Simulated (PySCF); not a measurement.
C$_{2}$H$_{6}$MgS, singlet, geometry from GFN2-xTB (such geometries of metal compounds can be far from the true shape).

Input for PySCF:
```python
from pyscf import gto, scf, dft, solvent

mol = gto.M(
    atom='''
Mg   -0.451870   -0.319307    0.934083
C     0.242333   -1.989119   -0.172858
C     0.777303   -1.366462   -1.451232
H    -0.551921   -2.702238   -0.406245
H     1.041501   -2.524777    0.345741
H     1.572338   -0.647399   -1.229764
H    -0.017715   -0.841493   -1.990024
H     1.190099   -2.126474   -2.120044
S    -0.199356    1.892920    0.170563
H    -0.739977    2.520824    1.206875
''',
    basis='6-31g',
    charge=0,
    spin=0,
    verbose=4,
)

mf = dft.RKS(mol)
mf.xc = 'b3lyp'
mf = mf.PCM()
mf.with_solvent.method = 'IEF-PCM'
mf.with_solvent.eps = 8.93
mf.kernel()
mf.analyze()
```

**Question.** What does this run give for the total energy, number of basis functions, nuclear repulsion energy, dipole moment, HOMO-LUMO gap?

**Answer.** 
The total energy comes out as -678.0926 Eh. The number of basis functions is 56, the nuclear repulsion energy is 168.8374 Eh and the dipole moment comes out as 6.54 D. The HOMO-LUMO gap is 4.57 eV.
